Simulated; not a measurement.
`[F][Hf]([F])([F])[SeH]` and `C#[C][Hf]([F])([F])[F]` differ in one atom or group.

PBE0-D4/def2-TZVP geometries, multiplicity 1. Each molecule was computed in one conformer, which needn't be the lowest.

Elements past krypton have def2 core potentials. Scalar relativity is left out up to krypton. Spin–orbit coupling is left out; it splits and shifts lone-pair levels of the heavy atoms by tenths of an eV.

| property | `[F][Hf]([F])([F])[SeH]` |
| --- | --- |
| LUMO energy (B3LYP/def2-TZVPP) / eV | -1.74 |
| ideal-gas entropy at 298 K and 1 bar (rigid rotor, harmonic PBE0-D4/def2-TZVP) / J/(mol·K) | 398 |
| size of the dipole moment (PBE/def2-TZVPP) / D | 0.42 |
| HOMO energy (B3LYP/def2-TZVPP) / eV | -7.48 |
| size of the dipole moment (ωB97M-V/def2-TZVPP) / D | 0.37 |
| LUMO energy (PBE/def2-TZVPP) / eV | -2.34 |

Task: What does the change do to each property? (Best estimate.)

Result: The calculation gave: 
```csv
property,`C#[C][Hf]([F])([F])[F]`,shift
LUMO energy (B3LYP/def2-TZVPP) / eV,-1.92,-0.18
"ideal-gas entropy at 298 K and 1 bar (rigid rotor, harmonic PBE0-D4/def2-TZVP) / J/(mol·K)",376,-22
size of the dipole moment (PBE/def2-TZVPP) / D,1.41,0.99
HOMO energy (B3LYP/def2-TZVPP) / eV,-8.49,-1.01
size of the dipole moment (ωB97M-V/def2-TZVPP) / D,1.41,1.04
LUMO energy (PBE/def2-TZVPP) / eV,-2.52,-0.18
```

With PBE0 the HOMO falls by 1.02 eV and the LUMO falls by 0.18 eV, so the gap widens by about 0.84 eV. PBE moves the HOMO by -0.96 eV and ωB97M-V by -1.15 eV. The zero-point energy changes by 28.3 kJ/mol with +3 modes. Dipoles are sizes alone; their direction can turn. Modes under 60 cm⁻¹, often nearly free rotors, make the harmonic entropy too high.

Positive LUMOs are unbound, so they and the gaps depend on the basis.

B3LYP here is the variant with VWN-RPA as its local correlation; programs differ in this.

Wall-clock times of runs on species here (6 to 7 atoms): PBE0-D4/def2-TZVPP single point (2 runs), 2.4 to 2.7 s each; B97M-V/def2-TZVPP single point (2 runs), 7.5 to 10 s each; wB97M-V/def2-TZVPP single point (2 runs), 11 s each; PBE0-D4/def2-TZVP relaxation (2 runs), 23 to 70 s each; PBE0-D4/def2-TZVP vibrational analysis (2 runs), 74 s to 1.7 min each. They ran on 4 threads of Arm Neoverse V1 or Arm Neoverse V2. The hosts were shared, and the program was a development build.
